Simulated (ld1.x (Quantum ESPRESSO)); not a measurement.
At, PAW: configuration errors across variants

- Element: astatine (At)
- Generator: ld1.x (Quantum ESPRESSO) 7.5
- Type: PAW
- Functional: PBE
- Relativity: fully relativistic
- Frozen core: [Xe] 4f14
- Valence charge: 17
- Reference configuration: 5d10 6s2 6p5
- Partial waves: 6s (bound): rcut 1.30, rcutus 1.75 bohr; 6s channel at 0.6 Ry: rcut 1.30, rcutus 1.75 bohr; 6p (bound): rcut 2.05, rcutus 2.40 bohr; 6p channel at 2.7 Ry: rcut 2.05, rcutus 2.40 bohr; 5d (bound): rcut 1.80, rcutus 1.90 bohr; 5d channel at -0.35 Ry: rcut 1.80, rcutus 1.90 bohr
- Local potential: all-electron potential smoothed inside 1.45 bohr (lloc = -2)
- Core correction: Bessel-smoothed model core, default radius (core density twice the valence density)
- Augmentation charge: PSQ, inside the norm-conserving radii

Open shells are filled in proportion to 2j + 1 (rel_dist='average').

All-electron excitation energies from the reference (eV): (1) 5d10 6s2 6p4 10.698; (2) 5d10 6s2 6p3 29.632; (3) 5d10 6s2 6p2 57.525; (4) 5d10 6s2 6p1 94.949; (5) 5d9 6s2 6p5 46.101; (6) 5d10 6s1 6p5 23.879; (7) 5d10 6s1 6p6 12.510.

2 further variants failed, have other tests or too few solved ones, and are left out.

Errors AE − PS in meV (a dash: test not solved or not reliable):

| change | (1) | (2) | (3) | (4) | (5) | (6) | (7) | bound ghosts |
| --- | --- | --- | --- | --- | --- | --- | --- | --- |
| base | 0.0 | +0.1 | -1.7 | -8.7 | +133 | +2.4 | +2.5 | not determined |
| all radii but the core radius scaled by about 1.07 (s 1.88, p 2.58, d 2.04 bohr, rcut 1.40/2.20/1.94); local potential all-electron potential smoothed inside 1.56 bohr (lloc = -2) | +0.3 | +1.0 | 0.0 | -6.0 | +29 | +1.7 | +2.1 | not determined |
| all radii but the core radius scaled by about 1.14 (s 2.00, p 2.74, d 2.16 bohr, rcut 1.48/2.34/2.06); local potential all-electron potential smoothed inside 1.66 bohr (lloc = -2) | +0.6 | +1.9 | +0.8 | -7.6 | – | – | – | not determined |
| all radii but the core radius scaled by about 1.25 (s 2.18, p 3.00, d 2.38 bohr, rcut 1.62/2.56/2.26); local potential all-electron potential smoothed inside 1.82 bohr (lloc = -2) | +1.6 | +5.5 | +6.6 | -2.7 | -19 | +0.5 | +0.9 | not determined |
| all radii but the core radius scaled by about 1.35 (s 2.36, p 3.24, d 2.56 bohr, rcut 1.76/2.76/2.42); local potential all-electron potential smoothed inside 1.96 bohr (lloc = -2) | +2.7 | +8.3 | +8.7 | -6.8 | -57 | +0.2 | -1.5 | not determined |

(1) Give the same row for: all radii but the core radius scaled by about 0.96 (s 1.68, p 2.30, d 1.82 bohr, rcut 1.24/1.96/1.72); local potential all-electron potential smoothed inside 1.38 bohr (lloc = -2).

Results:

(1) 0.0, +0.1, -1.7, -9.4, -44, -0.7, -0.2; bound ghosts: not determined.

Run times: 6 timed runs behind this needed 2.1 to 2.7 s of wall time each (median 2.5 s), on one thread (processor not recorded).
